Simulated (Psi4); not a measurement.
H$_{6}$Al$_{2}$O$_{4}$, singlet, at the geometry of the source list; B3LYP5/cc-pVDZ (Psi4).

The Psi4 input:
```
memory 2 GB

molecule mol {
0 1
  Al    1.266300   -0.061900   -0.022200
  Al   -1.271500    0.060800    0.027000
  H    -0.057300    1.227500    0.023900
  O     2.015800   -0.002900    1.430800
  H     2.377700    0.039300    2.300900
  O     1.953600    0.017400   -1.505100
  H     2.259000    0.035900   -2.398000
  H     0.053000   -1.223800   -0.006600
  O    -1.977700   -0.035400    1.499800
  H    -2.267600   -0.076500    2.397300
  O    -2.010000    0.016000   -1.432300
  H    -2.341300    0.003600   -2.315500
}

set basis cc-pvdz
set reference rks
set scf_type pk
set puream true
set d_convergence 1e-8
set dft_radial_points 99
set dft_spherical_points 590

energy('b3lyp5')
print_variables()
```

Question: What does Psi4 print? Leave out banner, timings and long lists.

Answer: 
```
   => Loading Basis Set <=

    Name: CC-PVDZ
    Role: ORBITAL
    Keyword: BASIS

         ---------------------------------------------------------
                                   SCF
               by Justin Turney, Rob Parrish, Andy Simmonett
                          and Daniel G. A. Smith
                              RKS Reference
         ---------------------------------------------------------

  ==> Geometry <==

    Molecular point group: c1
    Full point group: C1

    Geometry (in Angstrom), charge = 0, multiplicity = 1:

       Center              X                  Y                   Z               Mass
    ------------   -----------------  -----------------  -----------------  -----------------
         AL           1.269601299195    -0.061077287827    -0.022383576686    26.981538530000
         AL          -1.268198700805     0.061622712173     0.026816423314    26.981538530000
         H           -0.053998700805     1.228322712173     0.023716423314     1.007825032230
         O            2.019101299195    -0.002077287827     1.430616423314    15.994914619570
         H            2.381001299195     0.040122712173     2.300716423314     1.007825032230
         O            1.956901299195     0.018222712173    -1.505283576686    15.994914619570
         H            2.262301299195     0.036722712173    -2.398183576686     1.007825032230
         H            0.056301299195    -1.222977287827    -0.006783576686     1.007825032230
         O           -1.974398700805    -0.034577287827     1.499616423314    15.994914619570
         H           -2.264298700805    -0.075677287827     2.397116423314     1.007825032230
         O           -2.006698700805     0.016822712173    -1.432483576686    15.994914619570
         H           -2.337998700805     0.004422712173    -2.315683576686     1.007825032230

  Running in c1 symmetry.

  Rotational constants: A =      0.10323  B =      0.04619  C =      0.03230 [cm^-1]
  Rotational constants: A =   3094.80874  B =   1384.65497  C =    968.46259 [MHz]
  Nuclear repulsion =  361.328572637017317

  Charge       = 0
  Multiplicity = 1
  Electrons    = 64
  Nalpha       = 32
  Nbeta        = 32

  ==> Algorithm <==

  SCF Algorithm Type is PK.
  DIIS enabled.
  MOM disabled.
  Fractional occupation disabled.
  Guess Type is SAD.
  Energy threshold   = 1.00e-06
  Density threshold  = 1.00e-08
  Integral threshold = 1.00e-12

  ==> Primary Basis <==

  Basis Set: CC-PVDZ
    Blend: CC-PVDZ
    Number of shells: 58
    Number of basis functions: 122
    Number of Cartesian functions: 128
    Spherical Harmonics?: true
    Max angular momentum: 2

  ==> DFT Potential <==

   => LibXC <=

    Version 7.1.2
    S. Lehtola, C. Steigemann, M. J. T. Oliveira, and M. A. L. Marques,  SoftwareX 7, 1–5 (2018) (10.1016/j.softx.2017.11.002)

   => Composite Functional: B3LYP5 <=

    B3LYP5 Hyb-GGA Exchange-Correlation Functional

    P. J. Stephens, F. J. Devlin, C. F. Chabalowski, and M. J. Frisch,  J. Phys. Chem. 98, 11623 (1994) (10.1021/j100096a001)

    Deriv               =              1
    GGA                 =           TRUE
    Meta                =          FALSE

    Exchange Hybrid     =           TRUE
    MP2 Hybrid          =          FALSE

   => Exchange Functionals <=

    0.0800   Slater exchange
    0.7200         Becke 88

   => Exact (HF) Exchange <=

    0.2000               HF

   => Correlation Functionals <=

    0.1900   Vosko, Wilk & Nusair (VWN5)
    0.8100   Lee, Yang & Parr

   => LibXC Density Thresholds  <==

    XC_HYB_GGA_XC_B3LYP5:  1.00E-15

   => Molecular Quadrature <=

    Radial Scheme          =       TREUTLER
    Pruning Scheme         =           NONE
    Nuclear Scheme         =       TREUTLER

    Blocking Scheme        =         OCTREE
    BS radius alpha        =              1
    Pruning alpha          =              1
    Radial Points          =             99
    Spherical Points       =            590
    Total Points           =         661757
    Total Blocks           =           4653
    Max Points             =            256
    Max Functions          =            122
    Weights Tolerance      =       1.00E-15

  ==> Integral Setup <==

  Using in-core PK algorithm.
   Calculation information:
      Number of atoms:                  12
      Number of AO shells:              58
      Number of primitives:            218
      Number of atomic orbitals:       128
      Number of basis functions:       122

      Integral cutoff                 1.00e-12
      Number of threads:                 1

  Performing in-core PK
  Using 56302512 doubles for integral storage.
  We computed 1175526 shell quartets total.
  Whereas there are 1464616 unique shell quartets.

  ==> DiskJK: Disk-Based J/K Matrices <==

    J tasked:                  Yes
    K tasked:                  Yes
    wK tasked:                  No
    Schwarz Cutoff:          1E-12

  Minimum eigenvalue in the overlap matrix is 7.9191037086E-03.
  Reciprocal condition number of the overlap matrix is 1.5818687432E-03.
    Using symmetric orthogonalization.

  ==> Pre-Iterations <==

  SCF Guess: Superposition of Atomic Densities via on-the-fly atomic UHF (no occupation information).

   -------------------------
    Irrep   Nso     Nmo
   -------------------------
     A        122     122
   -------------------------
    Total     122     122
   -------------------------

  ==> Iterations <==

                        Total Energy        Delta E     RMS |[F,P]|

   @RKS iter SAD:  -788.31287030809324   -7.88313e+02   0.00000e+00
   @RKS iter   1:  -788.55825449572092   -2.45384e-01   1.20275e-02 DIIS/ADIIS
   @RKS iter   2:  -786.90672823540069    1.65153e+00   2.01604e-02 DIIS/ADIIS
   @RKS iter   3:  -789.34468722249017   -2.43796e+00   8.64569e-04 DIIS/ADIIS
   @RKS iter   4:  -789.35075192282955   -6.06470e-03   3.01016e-04 DIIS/ADIIS
   @RKS iter   5:  -789.35147619661359   -7.24274e-04   3.50387e-05 DIIS
   @RKS iter   6:  -789.35148331263656   -7.11602e-06   1.29286e-05 DIIS
   @RKS iter   7:  -789.35148409251701   -7.79880e-07   5.03459e-06 DIIS
   @RKS iter   8:  -789.35148423500050   -1.42483e-07   2.25576e-07 DIIS
   @RKS iter   9:  -789.35148423506837   -6.78710e-11   2.09944e-07 DIIS
   @RKS iter  10:  -789.35148423530995   -2.41585e-10   1.43522e-08 DIIS
   @RKS iter  11:  -789.35148423531052   -5.68434e-13   1.97124e-09 DIIS
  Energy and wave function converged.

  ==> Post-Iterations <==

   Electrons on quadrature grid:
      Ntotal   =   64.0000029305 ; deviation = 2.930e-06

    Orbital Energies [Eh]
    ---------------------

    Doubly Occupied:

[...]
    Virtual:

[...]
    Final Occupation by Irrep:
              A
    DOCC [    32 ]
    NA   [    32 ]
    NB   [    32 ]

  @RKS Final Energy:  -789.35148423531052

   => Energetics <=

    Nuclear Repulsion Energy =            361.3285726370173165
    One-Electron Energy =               -1814.2684275150540998
    Two-Electron Energy =                 723.3570509995950033
    DFT Exchange-Correlation Energy =     -59.7686803568686926
    Empirical Dispersion Energy =           0.0000000000000000
    VV10 Nonlocal Energy =                  0.0000000000000000
    Total Energy =                       -789.3514842353105223

Computation Completed

Properties will be evaluated at   0.000000,   0.000000,   0.000000 [a0]

Properties computed using the SCF density matrix

 Multipole Moments:

 ------------------------------------------------------------------------------------
     Multipole            Electronic (a.u.)      Nuclear  (a.u.)        Total (a.u.)
 ------------------------------------------------------------------------------------

 L = 1.  Multiply by 2.5417464519 to convert [e a0] to [Debye]
 Dipole X            :         -0.0038547            0.0392745            0.0354198
 Dipole Y            :         -0.0067359            0.0097389            0.0030029
 Dipole Z            :          0.0029898           -0.0033050           -0.0003152
 Magnitude           :                                                    0.0355482

 ------------------------------------------------------------------------------------

  Variable Map:
  ----------------------------------------------------------------------------
[...]
  Array Variable Map:
  ----------------------------------------------------------------------------
[...]
[...]
```
